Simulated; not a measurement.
Input: A basis named .json is the Basis Set Exchange file of that set.

Input:
```yaml
crystal:
  periodic: [false, false, false]
  atoms:
    - {symbol: Hf, position_ang: [0.06899858, 0.13824976, 0.11353732]}
    - {symbol: O, position_ang: [0.79805456, -0.42960949, -1.41901862]}
    - {symbol: O, position_ang: [-1.41904176, -0.81463831, 0.39718275]}
basis:
  gaussian:
    orbitals: def2-QZVPP.json
hamiltonian:
  xc: {name: PBE0}
```

Problem. Which total energy does the run end on?

Solution. -198.38843 Eh (PBE0/def2-QZVPP). The basis has 195 functions.
